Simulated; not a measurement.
A set of 12 reactions (isomerisation), with CCSD(T)/CBS values in kJ/mol:

```
                                reaction      ΔE
`[OH][GeH2][SiH2]S` → `O[SiH2][S][GeH3]`  -112.1
       `C[C@H]1B[C@@H]1F` → `B/C(C)=C/F`  -108.7
      `C[SiH2]C(O)(F)F` → `OC[SiH](F)CF`   -95.5
        `O[SiH]1C=C1S` → `[SiH3]OC1=CS1`   183.2
            `C1O[SiH2]O1` → `O=CO[SiH3]`    14.5
    `CC1[SiH2]B1F` → `C[C@H]1B[Si@@H]1F`     4.5
         `C=C(CC)C(=O)O` → `C=CCOC(C)=O`    49.7
          `FC1(Cl)CCC1` → `CC/C=C(\F)Cl`     7.4
         `CC(C)CCC(C)C` → `CCC(C)(CC)CC`     5.2
                  `OC1CCS1` → `C=C(S)OC`    43.5
        `FC1=C[SiH2]N1` → `C[SiH]1N=C1F`    34.3
    `C/N=C1\N[SiH2]1` → `C=N/C=N/[SiH3]`   -67.8
```

Gas-phase electronic energies from the program, PBE0-D4/def2-TZVP geometries. CBS: MP2 limit from def2 TZ/QZ plus the TZ coupled-cluster correction, frozen cores. Double bonds are as drawn, so ΔE can hold a change between cis and trans. Functionals use def2-TZVPP. B3LYP here is the variant with VWN-RPA as its local correlation; programs differ in this. For Ge outer-core shells are correlated without core-valence functions, which leaves a few kJ/mol of doubt a bond. Scalar relativity is left out up to krypton. One conformer a species, not always the lowest.

(1) Give the mean, mean absolute and largest difference (level minus CCSD(T)/CBS, kJ/mol) for: PBE-D4, r2SCAN-D4, PBE0-D4, B3LYP-D4, ωB97X-V, ωB97M-V, B3LYP, HF/def2-TZVPP, SCS-MP2/def2-TZVPP, CCSD/def2-TZVPP, CCSD(T)/def2-TZVPP, SCS-MP2/def2-QZVPP, MP2/CBS(def2), CCSD/CBS(def2). (Estimate.)

The largest T1 diagnostic in the set is 0.016, for `O=CO[SiH3]` (customary mark 0.02).

CCSD(T)/CBS is a level of theory with its own doubt, and the functionals carry their triple-zeta basis error, so these figures describe this set and don't rank the functionals.

## Answers

(1) Computed: 
| level | mean | mean absolute | largest |
| --- | --- | --- | --- |
| PBE-D4 | 2.8 | 8.9 | 21.7 |
| r2SCAN-D4 | 2.0 | 6.6 | 16.8 |
| PBE0-D4 | 7.1 | 7.6 | 20.1 |
| B3LYP-D4 | -5.8 | 7.7 | -20.0 |
| ωB97X-V | 4.5 | 6.5 | 15.0 |
| ωB97M-V | 1.8 | 3.7 | 11.5 |
| B3LYP | -5.6 | 10.1 | -22.1 |
| HF/def2-TZVPP | -6.8 | 15.6 | -42.1 |
| SCS-MP2/def2-TZVPP | -2.3 | 2.6 | -6.3 |
| CCSD/def2-TZVPP | -0.2 | 2.7 | -8.5 |
| CCSD(T)/def2-TZVPP | -1.2 | 3.1 | 6.8 |
| SCS-MP2/def2-QZVPP | -1.7 | 2.2 | -6.3 |
| MP2/CBS(def2) | 2.5 | 5.6 | 12.9 |
| CCSD/CBS(def2) | 1.0 | 2.5 | 5.0 |

Wall times of runs on species here (8 to 26 atoms): PBE-D4/def2-TZVPP single point (24 runs), 1 to 4.8 s each on 2 to 6 threads, plus one NVIDIA H100 GPU for 4 of the runs; r2SCAN-D4/def2-TZVPP single point (24 runs), 1.6 to 7 s each on 2 to 6 threads, plus one NVIDIA H100 GPU for 4 of the runs; MP2/def2-QZVPP single point (24 runs), 4.2 to 32 s each on 2 to 6 threads, plus one NVIDIA H100 GPU for 4 of the runs; PBE0-D4/def2-TZVP vibrational analysis (7 runs), 49 s to 4.3 min each on 2 to 4 threads, plus one NVIDIA H100 GPU for one of the runs. They ran on various AMD EPYC, Arm Neoverse and Intel Xeon processors (where recorded). Some hosts and some GPUs were shared, and the program was a development build.
